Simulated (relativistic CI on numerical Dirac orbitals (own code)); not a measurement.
# Rn XXX: computed level list

Computed by Dirac-Coulomb-Breit CI, orbitals from a KLI potential per configuration, QED by a radiative potential, unscaled Slater integrals (own radial code, finite nucleus).

CI space (outside the closed core [Ar] 3d10): 4s2 4p6 4d10 4f11, 4s2 4p6 4d10 4f10 5s, 4s2 4p6 4d9 4f12, 4s2 4p6 4d10 4f9 5s2, 4s2 4p6 4d10 4f10 5p, 4s2 4p6 4d8 4f13, 4s2 4p6 4d10 4f10 5d, 4s2 4p5 4d10 4f12, 4s2 4p6 4d10 4f10 6s, 4s2 4p4 4d10 4f13, 4p6 4d10 4f13, 4s 4p6 4d9 4f13, 4s 4p6 4d10 4f11 5s, 4s 4p6 4d10 4f11 6s. Levels of other configurations are missing.

The lowest level is 4s2 4p6 4d10 4f11 4I°_15/2, with 88 % of that term; Hund's rules for 4s2 4p6 4d10 4f11 give 4I° with J = 15/2, in agreement.

| No. | Configuration | Term | J | E (cm⁻¹) | % | Lifetime (s) | jj configuration (%) |
| --- | --- | --- | --- | --- | --- | --- | --- |
| 1 | 4s2 4p6 4d10 4f11 | 4I° | 15/2 | 0 | 88 |  | 4f7/2^5 (90) |
| 2 | 4s2 4p6 4d10 4f11 | 2G° | 9/2 | 31443 | 43 |  | 4f7/2^5 (97) |
| 3 | 4s2 4p6 4d10 4f11 | 2H° | 11/2 | 39433 | 55 | 1.52e+00 | 4f7/2^5 (84) |
| 4 | 4s2 4p6 4d10 4f11 | 2P° | 3/2 | 48749 | 37 |  | 4f7/2^5 (96) |
| 5 | 4s2 4p6 4d10 4f11 | 4I° | 13/2 | 53345 | 96 | 1.93e-04 | 4f5/2^5 4f7/2^6 (96) |
| 6 | 4s2 4p6 4d10 4f11 | 2D° | 5/2 | 78697 | 52 | 1.45e-02 | 4f7/2^5 (73) |
| 7 | 4s2 4p6 4d10 4f11 | 2H° | 9/2 | 80000 | 34 | 3.44e-04 | 4f5/2^5 4f7/2^6 (94) |
| 8 | 4s2 4p6 4d10 4f11 | 4G° | 11/2 | 88444 | 49 | 3.93e-04 | 4f5/2^5 4f7/2^6 (73) |
| 9 | 4s2 4p6 4d10 4f11 | 4F° | 7/2 | 89758 | 80 | 3.61e-04 | 4f5/2^5 4f7/2^6 (74) |
| 10 | 4s2 4p6 4d10 4f11 | 4S° | 3/2 | 95412 | 48 | 3.84e-04 | 4f5/2^5 4f7/2^6 (96) |
| 11 | 4s2 4p6 4d10 4f11 | 2G° | 7/2 | 97337 | 38 | 6.73e-04 | 4f7/2^5 (55) |
| 12 | 4s2 4p6 4d10 4f11 | 2K° | 15/2 | 102567 | 74 | 2.52e-04 | 4f5/2^5 4f7/2^6 (84) |
| 13 | 4s2 4p6 4d10 4f11 | 4G° | 9/2 | 108440 | 63 | 2.42e-04 | 4f5/2^5 4f7/2^6 (91) |
| 14 | 4s2 4p6 4d10 4f11 | 2D° | 5/2 | 120014 | 44 | 5.01e-04 | 4f5/2^5 4f7/2^6 (75) |
| 15 | 4s2 4p6 4d10 4f11 | 2P° | 1/2 | 122058 | 85 | 3.35e-04 | 4f5/2^5 4f7/2^6 (97) |
| 16 | 4s2 4p6 4d10 4f11 | 2H° | 11/2 | 125491 | 50 | 1.17e-04 | 4f5/2^4 4f7/2^7 (77) |
| 17 | 4s2 4p6 4d10 4f11 | 2K° | 13/2 | 128308 | 52 | 9.62e-04 | 4f5/2^5 4f7/2^6 (90) |
| 18 | 4s2 4p6 4d10 4f11 | 4F° | 3/2 | 134542 | 29 | 2.32e-04 | 4f5/2^5 4f7/2^6 (74) |
| 19 | 4s2 4p6 4d10 4f11 | 4G° | 5/2 | 137876 | 45 | 3.53e-04 | 4f5/2^5 4f7/2^6 (89) |
| 20 | 4s2 4p6 4d10 4f11 | 4I° | 9/2 | 138465 | 43 | 1.43e-04 | 4f5/2^4 4f7/2^7 (81) |
| 21 | 4s2 4p6 4d10 4f11 | 4D° | 7/2 | 139607 | 73 | 4.58e-04 | 4f5/2^5 4f7/2^6 (78) |
| 22 | 4s2 4p6 4d10 4f11 | 2I° | 11/2 | 140022 | 53 | 3.09e-04 | 4f5/2^5 4f7/2^6 (88) |
| 23 | 4s2 4p6 4d10 4f11 | 2L° | 17/2 | 144530 | 100 | 3.44e-03 | 4f5/2^5 4f7/2^6 (100) |
| 24 | 4s2 4p6 4d10 4f11 | 4G° | 7/2 | 162214 | 45 | 2.04e-04 | 4f5/2^4 4f7/2^7 (91) |
| 25 | 4s2 4p6 4d10 4f11 | 2D° | 5/2 | 164392 | 44 | 1.28e-04 | 4f5/2^4 4f7/2^7 (93) |
| 26 | 4s2 4p6 4d10 4f11 | 2H° | 9/2 | 168887 | 79 | 5.64e-04 | 4f5/2^5 4f7/2^6 (80) |
| 27 | 4s2 4p6 4d10 4f11 | 4D° | 3/2 | 170279 | 29 | 1.38e-04 | 4f5/2^4 4f7/2^7 (76) |
| 28 | 4s2 4p6 4d10 4f11 | 2I° | 13/2 | 176451 | 53 | 1.96e-04 | 4f5/2^4 4f7/2^7 (86) |
| 29 | 4s2 4p6 4d10 4f11 | 2D° | 3/2 | 191876 | 41 | 1.48e-04 | 4f5/2^4 4f7/2^7 (85) |
| 30 | 4s2 4p6 4d10 4f11 | 2L° | 15/2 | 196921 | 85 | 1.88e-04 | 4f5/2^4 4f7/2^7 (94) |
| 31 | 4s2 4p6 4d10 4f11 | 4D° | 5/2 | 199662 | 45 | 1.18e-04 | 4f5/2^4 4f7/2^7 (90) |
| 32 | 4s2 4p6 4d10 4f11 | 2H° | 9/2 | 200306 | 48 | 8.08e-05 | 4f5/2^3 4f7/2^8 (87) |
| 33 | 4s2 4p6 4d10 4f11 | 4D° | 1/2 | 201543 | 85 | 1.70e-04 | 4f5/2^4 4f7/2^7 (97) |
| 34 | 4s2 4p6 4d10 4f11 | 2F° | 7/2 | 203343 | 51 | 6.99e-05 | 4f5/2^4 4f7/2^7 (80) |
| 35 | 4s2 4p6 4d10 4f11 | 2H° | 11/2 | 207225 | 54 | 1.81e-04 | 4f5/2^4 4f7/2^7 (98) |
| 36 | 4s2 4p6 4d10 4f11 | 2G° | 7/2 | 214014 | 78 | 4.24e-04 | 4f5/2^5 4f7/2^6 (82) |
| 37 | 4s2 4p6 4d10 4f11 | 2D° | 3/2 | 251412 | 61 | 7.38e-05 | 4f5/2^3 4f7/2^8 (87) |
| 38 | 4s2 4p6 4d10 4f11 | 2F° | 5/2 | 252021 | 74 | 1.72e-04 | 4f5/2^5 4f7/2^6 (58) |
| 39 | 4s2 4p6 4d10 4f11 | 2G° | 9/2 | 252730 | 83 | 1.53e-04 | 4f5/2^4 4f7/2^7 (79) |
| 40 | 4s2 4p6 4d10 4f11 | 2F° | 5/2 | 303885 | 86 | 5.10e-05 | 4f5/2^3 4f7/2^8 (58) |
| 41 | 4s2 4p6 4d10 4f11 | 2F° | 7/2 | 326821 | 90 | 8.40e-05 | 4f5/2^4 4f7/2^7 (90) |
| 42 | 4s2 4p6 4d10 4f10 5s | 6I | 17/2 | 1033125 | 73 | 9.06e-05 | 4f7/2^4 5s (83) |
| 43 | 4s2 4p6 4d10 4f10 5s | 4I | 15/2 | 1051332 | 42 | 4.47e-06 | 4f7/2^4 5s (83) |
| 44 | 4s2 4p6 4d10 4f10 5s | 4G | 11/2 | 1080101 | 43 | 1.10e-06 | 4f7/2^4 5s (87) |
| 45 | 4s2 4p6 4d10 4f10 5s | 6I | 15/2 | 1090515 | 61 | 1.03e-05 | 4f5/2^5 4f7/2^5 5s (83) |

Energies count from the lowest computed level; ° marks odd parity; lifetimes are radiative, by E1, M1, E2, M2 decay to levels of this space only; some are left blank where a channel outside the calculation adds to the decay or the decay crosses a small, uncertain gap. Filled j subshells are mostly left out of the jj labels.

The mean weight of the leading LS term, summed over parents, in these 45 levels is 60 %, and that of the leading jj configuration (from the same eigenvectors) 84 %, so jj coupling describes them better and the LS labels are nominal.

At this charge energies of transitions that change n are usually good to better than 1 %, and those within a shell (Δn = 0) to a few per cent. Terms inside the open d or f shell come out 10 to 20 % too wide with unscaled integrals.

LS names give the leading component of a level, which can be under half, so a name can repeat, a term be missing and a line seem to break the LS rules.

Timing: the run behind this needed 2.3 s of wall time on one thread (processor not recorded).
